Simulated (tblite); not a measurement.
Species: C4H7BBrF.
SMILES with atom numbers: `[F:1][C@@H:2]1[CH2:3][CH2:4][B:5]([Br:6])[CH2:7]1` (hydrogens: H8 on C2; H9, H10 on C3; H11, H12 on C4; H13, H14 on C7)

Computed with GFN2-xTB (tblite), gas phase: L-BFGS steps from a force-field or distance-geometry start until the largest atomic force falls under 0.01 eV/Å.

The end geometry, which sets the zero of energy:
```
atom  x, y, z in Å
F1      1.6749    0.4334   -1.1963
C2      0.6190   -0.4327   -0.9590
C3     -0.6887    0.3620   -0.9725
C4     -0.8085    0.9974    0.4256
B5     -0.0147    0.0144    1.3712
Br6    -0.0009    0.0446    3.2331
C7      0.7670   -1.0124    0.4557
H8      0.6756   -1.1828   -1.7549
H9     -1.5137   -0.3303   -1.1439
H10    -0.6823    1.0989   -1.7743
H11    -1.8476    1.1984    0.6911
H12    -0.3095    1.9729    0.4212
H13     0.3068   -2.0040    0.4853
H14     1.8220   -1.1603    0.6956
```

Question: These geometries come from the run, each turned onto the end geometry. Order them by energy, lowest first.
A.
```
atom  x, y, z in Å
F1      1.6871    0.4254   -1.1871
C2      0.6218   -0.4320   -0.9586
C3     -0.6830    0.3648   -0.9735
C4     -0.8057    1.0070    0.4226
B5     -0.0065    0.0266    1.3690
Br6     0.0189    0.0260    3.2324
C7      0.7600   -1.0101    0.4545
H8      0.6746   -1.1842   -1.7517
H9     -1.5001   -0.3357   -1.1416
H10    -0.6817    1.0947   -1.7786
H11    -1.8484    1.1799    0.6938
H12    -0.3382    1.9982    0.4163
H13     0.2855   -1.9951    0.4902
H14     1.8149   -1.1660    0.6902
```
B.
```
atom  x, y, z in Å
F1      1.7082    0.1972   -1.3970
C2      0.5884   -0.5004   -0.9761
C3     -0.6314    0.4407   -0.9932
C4     -0.8458    0.9689    0.4422
B5      0.0275    0.0462    1.3682
Br6     0.0302    0.0457    3.2336
C7      0.8077   -0.9746    0.4703
H8      0.4831   -1.3133   -1.6999
H9     -1.5286   -0.0957   -1.3187
H10    -0.4361    1.2506   -1.6970
H11    -1.9108    0.9459    0.6928
H12    -0.5608    2.0208    0.5325
H13     0.4054   -1.9741    0.6116
H14     1.8622   -1.0584    0.7086
```
C.
```
atom  x, y, z in Å
F1      1.6989    0.3767   -1.2280
C2      0.6153   -0.4476   -0.9601
C3     -0.6731    0.3870   -0.9836
C4     -0.8265    0.9988    0.4272
B5     -0.0058    0.0330    1.3706
Br6     0.0621    0.0184    3.2311
C7      0.7656   -1.0012    0.4632
H8      0.6498   -1.2252   -1.7338
H9     -1.5166   -0.2743   -1.1953
H10    -0.6277    1.1397   -1.7745
H11    -1.8782    1.1291    0.6940
H12    -0.3932    2.0040    0.4404
H13     0.3063   -1.9939    0.5251
H14     1.8225   -1.1449    0.7018
```
D.
```
atom  x, y, z in Å
F1      1.4725   -0.1240   -1.7570
C2      0.4771   -0.5837   -0.9266
C3     -0.6705    0.4313   -0.8656
C4     -0.6134    1.1481    0.4933
B5     -0.1304   -0.0996    1.3422
Br6    -1.1091   -0.8487    2.7730
C7      1.0095   -0.7961    0.4980
H8      0.1575   -1.5186   -1.3767
H9     -1.6049   -0.1052   -0.8870
H10    -0.6320    1.0594   -1.7426
H11    -1.6112    1.5106    0.7341
H12     0.0701    2.0002    0.4582
H13     1.2481   -1.8440    0.6443
H14     1.9363   -0.2302    0.5901
```
E.
```
atom  x, y, z in Å
F1      1.3817   -0.0157   -1.7607
C2      0.4712   -0.5655   -0.8787
C3     -0.7616    0.3719   -0.7819
C4     -0.4933    1.1695    0.5204
B5     -0.1597   -0.0944    1.3633
Br6    -1.5229   -1.2364    2.0626
C7      1.0746   -0.6745    0.5690
H8      0.1687   -1.5315   -1.2718
H9     -1.6416   -0.2432   -0.6812
H10    -0.8339    1.0070   -1.6602
H11    -1.3499    1.7647    0.7960
H12     0.4085    1.7620    0.3142
H13     1.3175   -1.6949    0.8186
H14     1.9403   -0.0196    0.5683
```

Answer: A (0.003 eV), C (0.011 eV), B (0.055 eV), D (0.322 eV), E (0.733 eV).

In the order of the answer:

```tsv
step	E above end (eV)	largest force (eV/Å)	rms force component (eV/Å)	rms distance from end (Å)	rms bond change (Å)	bond most changed (Å)
77	0.003	0.08	0.028	0.017	0.001	C2–C7 -0.003
73	0.011	0.13	0.042	0.054	0.003	C3–C4 +0.005
65	0.055	0.34	0.100	0.196	0.006	B5–C7 -0.015
17	0.322	0.56	0.185	0.652	0.010	B5–Br6 +0.026
2	0.733	0.85	0.331	0.887	0.020	B5–Br6 +0.049
```

What follows is the cost of the whole relaxation. The run took 0.46 s wall on one thread of an Arm Neoverse V2, shared host with 96 logical CPUs at a one-minute load of 49.
